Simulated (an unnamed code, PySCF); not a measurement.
Energy difference 2 R1 + R2 → 2 P1, each structure at its B3LYP-D3(BJ)/def2-TZVP stationary point, reached from a drawn start (curvature not checked).
R1, OZr (SMILES [O]=[Zr]) (charge 0, multiplicity 1):
```xyz
2

Zr    -0.009    -0.018    -0.859
O      0.009     0.018     0.859
```
P1: O2Zr (SMILES [O]=[Zr]=[O]), charge 0, multiplicity 1.
R2: O2 (SMILES O=O), charge 0, multiplicity 3.

P less R. No zero-point or thermal terms; singlets are restricted closed shells; open shells are unrestricted; no spin–orbit coupling. The spin states of the d-block species are the ones drawn and need not be the lowest.

Cores are frozen in the correlated methods.

Run with the unnamed code (Gaussian orbitals); PySCF for the D3/D4 terms. No computed number here is a measurement. Elements past Kr take the def2 small-core potentials, without spin–orbit coupling.

Q: One of these levels gives -657.6 kJ/mol for the reaction energy. Which one is it?
A) r2SCAN-D3(BJ)/def2-TZVPP
B) HF/def2-TZVPP
C) CCSD/def2-SVP
D) B3LYP-D4/def2-TZVPP

A: C, CCSD/def2-SVP. The others give -515.8 (HF/def2-TZVPP), -842.7 (r2SCAN-D3(BJ)/def2-TZVPP), -743.9 (B3LYP-D4/def2-TZVPP)

The unnamed code is a quantum-chemistry and plane-wave program.
